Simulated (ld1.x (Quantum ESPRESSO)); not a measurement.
LDA (PZ) PAW dataset for nitrogen, scalar-relativistic all-electron reference.

Input for ld1.x (Quantum ESPRESSO) 7.5:

```
&input
   title='N', zed=7., rel=1, dft='PZ', iswitch=3,
   config='[He] 2s1.5 2p3.5',
   nld=2, rlderiv=2.55, eminld=-3.0, emaxld=5.0, deld=0.02
 /
 &inputp
   pseudotype=3, lpaw=.true., tm=.true., lloc=-1, rcloc=1.65,
   nlcc=.true., new_core_ps=.true., rcore=0.50,
   which_augfun='PSQ', rmatch_augfun=0.65,
   file_pseudopw='N.UPF', file_wfcaegen='ae.wfc', file_wfcncgen='nc.wfc', file_beta='beta', file_chi='chi', file_wfcusgen='us.wfc'
 /
4
2S  1  0   1.50   0.00  0.70  0.90  0.0
2S  1  0   0.00   0.55  0.70  0.90  0.0
2P  2  1   3.50   0.00  1.85  2.35  0.0
2P  2  1   0.00   0.05  1.85  2.35  0.0
 &test
   configts(1)='2s1.5 2p3.5'
 /
```

Command:

```bash
ld1.x < N.in > N.out
```

Resulting log (shortened: banner, matrices, multipoles, cross overlaps and the repeated all-electron block are left out):

```
Program LD1 v.7.5
     --------------------------- All-electron run ----------------------------

     N
     scalar relativistic calculation

     atomic number is  7.00
     dft =PZ   lsd =0 sic =0 latt =0  beta=0.20 tr2=1.0E-14
     Exchange-correlation= PZ
                           (   1   1   0   0   0   0   0)
     mesh =1085 r(mesh) =  99.89202 a.u. xmin = -7.00 dx = 0.01250
     1 Ry =  13.60569312 eV, c = 137.03599908

     n l     nl                  e(Ry)          e(Ha)          e(eV)
     1 0     1S 1( 2.00)       -28.0682       -14.0341      -381.8873
     2 0     2S 1( 1.50)        -1.3707        -0.6853       -18.6488
     2 1     2P 1( 3.50)        -0.5472        -0.2736        -7.4449

     final scf error:  7.3E-15 reached in  17 iterations

     Etot =    -107.696363 Ry,     -53.848182 Ha,   -1465.283669 eV

     Ekin =     107.223585 Ry,      53.611792 Ha,    1458.851189 eV
     Encl =    -254.158754 Ry,    -127.079377 Ha,   -3458.006007 eV
     Eh   =      51.470030 Ry,      25.735015 Ha,     700.285428 eV
     Exc  =     -12.231224 Ry,      -6.115612 Ha,    -166.414278 eV

     normalization and overlap integrals

     s(1S/1S) =  1.000000  <r> =   0.2311  <r2> =    0.0723  r(max) =   0.1483
     s(2S/2S) =  1.000000  <r> =   1.3273  <r2> =    2.1419  r(max) =   1.0167
     s(2P/2P) =  1.000000  <r> =   1.4757  <r2> =    2.8788  r(max) =   0.9671

     ------------------------ End of All-electron run ------------------------

     --------------------- Generating PAW atomic setup --------------------

      Generating local potential from pseudized AE potential:
      Matching radius rcloc =   1.6500

      Local pseudo, rcloc= 1.655 Estimated cut-off energy=     8.91 Ry

      Computing core charge for nlcc:

       r > 0.50 : true rho core
      Core charge pseudized with two Bessel functions
      Integrated core pseudo-charge :   0.93
      Wfc-us  2S rcutus= 0.909  Estimated cut-off energy=    52.46 Ry
      Wfc-us  2S rcutus= 0.909  Estimated cut-off energy=    55.54 Ry
      Wfc-us  2P rcutus= 2.349  Estimated cut-off energy=    14.63 Ry
      Wfc-us  2P rcutus= 2.349  Estimated cut-off energy=    25.75 Ry

     Required augmentation: PSQ   radius:    0.650000

     Q pseudized with Bessel functions
     Expected ecutrho=     546.2705 due to l1=  1   l2=  1

     Estimated PAW energy =  -26.359029 Ryd

     ------------------- End of pseudopotential generation -------------------

     Computing logarithmic derivative in   2.54813
     Computing logarithmic derivative in   2.54813
     Computing the partial wave expansion
     R is outside the sphere for l=    0 j= 0.00
     R is outside the sphere for l=    0 j= 0.00
     R is outside the sphere for l=    1 j= 0.00
     R is outside the sphere for l=    1 j= 0.00

     ---------------------- Testing the pseudopotential ----------------------

     N
     scalar relativistic calculation

     atomic number is  7.00   valence charge is  5.00
     dft = SLA  PZ   NOGX NOGC   lsd =0 sic =0 latt =0  beta=0.20 tr2=1.0E-14
     mesh =1085 r(mesh) =  99.89202 xmin = -7.00 dx = 0.01250

     n l     nl             e AE (Ry)        e PS (Ry)    De AE-PS (Ry)
     1 0     2S   1( 1.50)       -1.37066       -1.37066        0.00000
     2 1     2P   1( 3.50)       -0.54719       -0.54719        0.00000

     eps = 7.7E-16  iter =  3

     Etot =    -107.696363 Ry,     -53.848182 Ha,   -1465.283669 eV
     Etotps =   -26.359032 Ry,     -13.179516 Ha,    -358.632904 eV

     Ekin =      20.030610 Ry,      10.015305 Ha,     272.530338 eV
     Encl =     -50.375565 Ry,     -25.187783 Ha,    -685.394482 eV
     Ehrt =      16.217146 Ry,       8.108573 Ha,     220.645509 eV
     Ecxc =     -12.231223 Ry,      -6.115612 Ha,    -166.414270 eV
     (Ecc =      -1.899494 Ry,      -0.949747 Ha,     -25.843929 eV)

     ---------------------- End of pseudopotential test ----------------------
```

Generation and configuration tests took about 1.2 s on one core of a shared server CPU.

Transferability test of the new file with ld1.x, input:

```
&input
   title='N', zed=7., rel=1, dft='PZ', iswitch=2,
   config='[He] 2s1.5 2p3.5'
 /
 &test
   file_pseudo='N.UPF', nconf=10,
   configts(1)='2s1.5 2p3.5',
   configts(2)='2s2 2p3',
   configts(3)='2s2 2p2',
   configts(4)='2s2 2p1',
   configts(5)='2s1 2p4',
   configts(6)='2s2 2p0',
   configts(7)='2s2 2p2.5',
   configts(8)='2s1 2p0',
   configts(9)='2s1.5 2p3.5', lsdts(9)=1,
   configts(10)='2s2 2p3', lsdts(10)=1
 /
```

```bash
ld1.x < N.test.in > N.test.out
```

Pseudopotential blocks of its output, shortened (energy terms left out; the distinct warnings before each block abridged to one line each):

```
     ---------------------- Testing the pseudopotential ----------------------

     n l     nl             e AE (Ry)        e PS (Ry)    De AE-PS (Ry)
     1 0     2S   1( 1.50)       -1.37066       -1.37066        0.00000
     2 1     2P   1( 3.50)       -0.54719       -0.54719        0.00000

     eps = 7.7E-16  iter =  3

     Etot =    -107.696363 Ry,     -53.848182 Ha,   -1465.283669 eV
     Etotps =   -26.359032 Ry,     -13.179516 Ha,    -358.632904 eV

     ---------------------- End of pseudopotential test ----------------------

          ---------------------- Testing the pseudopotential ----------------------

     n l     nl             e AE (Ry)        e PS (Ry)    De AE-PS (Ry)
     1 0     2S   1( 2.00)       -1.35406       -1.35405       -0.00001
     2 1     2P   1( 3.00)       -0.53227       -0.53229        0.00002

     eps = 4.6E-18  iter =  7

     Etot =    -108.107674 Ry,     -54.053837 Ha,   -1470.879842 eV
     Etotps =   -26.770338 Ry,     -13.385169 Ha,    -364.229004 eV
     dEtot_ae =      -0.411311 Ry
     dEtot_ps =      -0.411306 Ry,   Delta E=      -0.000005 Ry

     ---------------------- End of pseudopotential test ----------------------

          ---------------------- Testing the pseudopotential ----------------------

     n l     nl             e AE (Ry)        e PS (Ry)    De AE-PS (Ry)
     1 0     2S   1( 2.00)       -2.37034       -2.37223        0.00188
     2 1     2P   1( 2.00)       -1.53000       -1.53173        0.00174

     eps = 7.0E-15  iter =  9

     Etot =    -107.098414 Ry,     -53.549207 Ha,   -1457.148159 eV
     Etotps =   -25.760332 Ry,     -12.880166 Ha,    -350.487176 eV
     dEtot_ae =       0.597949 Ry
     dEtot_ps =       0.598700 Ry,   Delta E=      -0.000751 Ry

     ---------------------- End of pseudopotential test ----------------------

          ---------------------- Testing the pseudopotential ----------------------

     n l     nl             e AE (Ry)        e PS (Ry)    De AE-PS (Ry)
     1 0     2S   1( 2.00)       -3.59359       -3.59835        0.00477
     2 1     2P   1( 1.00)       -2.76470       -2.76680        0.00210

     eps = 4.3E-16  iter =  9

     Etot =    -104.969172 Ry,     -52.484586 Ha,   -1428.178337 eV
     Etotps =   -23.628587 Ry,     -11.814294 Ha,    -321.483307 eV
     dEtot_ae =       2.727192 Ry
     dEtot_ps =       2.730445 Ry,   Delta E=      -0.003253 Ry

     ---------------------- End of pseudopotential test ----------------------

          ---------------------- Testing the pseudopotential ----------------------

     n l     nl             e AE (Ry)        e PS (Ry)    De AE-PS (Ry)
     1 0     2S   1( 1.00)       -1.38660       -1.38662        0.00002
     2 1     2P   1( 4.00)       -0.56147       -0.56145       -0.00002

     eps = 3.8E-18  iter =  7

     Etot =    -107.284219 Ry,     -53.642110 Ha,   -1459.676164 eV
     Etotps =   -25.946877 Ry,     -12.973439 Ha,    -353.025247 eV
     dEtot_ae =       0.412144 Ry
     dEtot_ps =       0.412155 Ry,   Delta E=      -0.000011 Ry

     ---------------------- End of pseudopotential test ----------------------

          ---------------------- Testing the pseudopotential ----------------------

     n l     nl             e AE (Ry)        e PS (Ry)    De AE-PS (Ry)
     1 0     2S   1( 2.00)       -4.98254       -4.98305        0.00051
     2 1     2P   1( 0.00)       -4.19880       -4.18649       -0.01230  !

     eps = 5.0E-16  iter =  7

     Etot =    -101.502629 Ry,     -50.751315 Ha,   -1381.013625 eV
     Etotps =   -20.165078 Ry,     -10.082539 Ha,    -274.359863 eV
     dEtot_ae =       6.193734 Ry
     dEtot_ps =       6.193954 Ry,   Delta E=      -0.000220 Ry

     ---------------------- End of pseudopotential test ----------------------

          ---------------------- Testing the pseudopotential ----------------------

     n l     nl             e AE (Ry)        e PS (Ry)    De AE-PS (Ry)
     1 0     2S   1( 2.00)       -1.83278       -1.83337        0.00059
     2 1     2P   1( 2.50)       -0.99843       -0.99905        0.00062

     eps = 5.7E-15  iter = 11

     Etot =    -107.727932 Ry,     -53.863966 Ha,   -1465.713187 eV
     Etotps =   -26.390447 Ry,     -13.195223 Ha,    -359.060321 eV
     dEtot_ae =      -0.031569 Ry
     dEtot_ps =      -0.031415 Ry,   Delta E=      -0.000154 Ry

     ---------------------- End of pseudopotential test ----------------------

          Warning: n=2, l=1 expected 0 nodes, found 1
     ---------------------- Testing the pseudopotential ----------------------

     n l     nl             e AE (Ry)        e PS (Ry)    De AE-PS (Ry)
     1 0     2S   1( 1.00)       -6.41074       -6.41398        0.00324
     2 1     2P   1( 0.00)       -5.69430       -5.66530       -0.02900  !

     eps = 6.3E-15  iter =  5

     Etot =     -95.808415 Ry,     -47.904207 Ha,   -1303.539889 eV
     Etotps =   -14.469195 Ry,      -7.234598 Ha,    -196.863431 eV
     dEtot_ae =      11.887949 Ry
     dEtot_ps =      11.889837 Ry,   Delta E=      -0.001888 Ry

     ---------------------- End of pseudopotential test ----------------------

          ---------------------- Testing the pseudopotential ----------------------

     n l     nl             e AE (Ry)        e PS (Ry)    De AE-PS (Ry)
     1 0     2S   1( 1.00)       -1.47438       -1.47447        0.00009
     2 1     2P   1( 3.00)       -0.64405       -0.64396       -0.00009
     1 0     2S   2( 0.50)       -1.14780       -1.14805        0.00025
     2 1     2P   2( 0.50)       -0.34688       -0.34708        0.00020

     eps = 7.3E-16  iter = 12

     Etot =    -107.919032 Ry,     -53.959516 Ha,   -1468.313225 eV
     Etotps =   -26.581459 Ry,     -13.290730 Ha,    -361.659174 eV
     dEtot_ae =      -0.222668 Ry
     dEtot_ps =      -0.222427 Ry,   Delta E=      -0.000242 Ry

     ---------------------- End of pseudopotential test ----------------------

          ---------------------- Testing the pseudopotential ----------------------

     n l     nl             e AE (Ry)        e PS (Ry)    De AE-PS (Ry)
     1 0     2S   1( 1.00)       -1.43912       -1.43937        0.00025
     2 1     2P   1( 3.00)       -0.61328       -0.61336        0.00008
     1 0     2S   2( 1.00)       -1.13189       -1.13213        0.00024
     2 1     2P   2( 0.00)       -0.32783       -0.32806        0.00023

     eps = 5.4E-15  iter = 14

     Etot =    -108.320250 Ry,     -54.160125 Ha,   -1473.772085 eV
     Etotps =   -26.982697 Ry,     -13.491348 Ha,    -367.118290 eV
     dEtot_ae =      -0.623887 Ry
     dEtot_ps =      -0.623664 Ry,   Delta E=      -0.000223 Ry

     ---------------------- End of pseudopotential test ----------------------
```
